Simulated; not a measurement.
`CO[SiH2][GeH3]` + `[SH][GeH3]` → `[GeH3][S][GeH3]` + `CO[SiH3]` at 600 K and 1 bar (cleavage of the Ge–Si bond).

Computed with an electronic-structure code on PBE0-D4/def2-TZVP structures; ΔE is electronic, products minus reactants. CBS: MP2 limit from def2 TZ/QZ plus the TZ coupled-cluster correction, frozen cores. For Ge outer-core shells are correlated without core-valence functions, which leaves a few kJ/mol of doubt a bond. Scalar relativity is left out up to krypton. One conformer a species, not always the lowest.

| species | CCSD(T)/CBS energy (Eh) | H − E (kJ/mol) | S (J/(mol·K)) |
| --- | --- | --- | --- |
| `CO[SiH2][GeH3]` | -2483.24690 | 285.9 | 478.4 |
| `[SH][GeH3]` | -2476.30083 | 123.6 | 342.5 |
| `[GeH3][S][GeH3]` | -4553.63258 | 186.9 | 445.2 |
| `CO[SiH3]` | -405.93001 | 222.4 | 366.2 |

H − E and S are ideal-gas, rigid-rotor, harmonic terms from PBE0-D4/def2-TZVP, for one conformer and one mirror image of each species. 1 Eh = 2625.50 kJ/mol, R = 8.31446 J/(mol·K).

Task: By hand: ΔE, ΔH, ΔS and ΔG.

Result: ΔE = (-4553.63258) + (-405.93001) − (-2483.24690) − (-2476.30083) = -0.01486 Eh = -39.0 kJ/mol. Δ(H − E) = 186.9 + 222.4 − 285.9 − 123.6 = -0.2, so ΔH = -39.2 kJ/mol. ΔS = 445.2 + 366.2 − 478.4 − 342.5 = -9.5 J/(mol·K). ΔG = -39.2 − 600 × (-9.5)/1000 = -33.5 kJ/mol.

Task: By hand: the equilibrium constant, and the temperature at which ΔG would vanish if ΔH and ΔS stayed fixed.

Result: log₁₀ K = −ΔG/(RT ln 10) = 2.9. ΔG = 0 at ΔH/ΔS = 4126 K, far beyond where these terms or the molecules hold.

The number of gas molecules stays the same, so ΔS is small and ΔH decides. A doubt of 5 kJ/mol in ΔE shifts log₁₀ K by 0.4 here. Other conformers and mirror images would add mixing entropy, several J/(mol·K) or more a flexible species. Modes under 60 cm⁻¹, often nearly free rotors, make the harmonic entropy too high. These are equilibria of isolated gas molecules and say nothing of rates. Largest T1 diagnostic: 0.012 (customary marks: 0.02 for closed shells, 0.045 for open ones).

Wall-clock times of runs on species here (6 to 12 atoms): PBE0-D4/def2-TZVP relaxation (4 runs), 8.5 to 44 s each; PBE0-D4/def2-TZVP vibrational analysis (4 runs), 33 s to 2.8 min each. They ran on 2 to 4 threads of Arm Neoverse V1 (where recorded). Some hosts were shared with other jobs. The program was a development build.
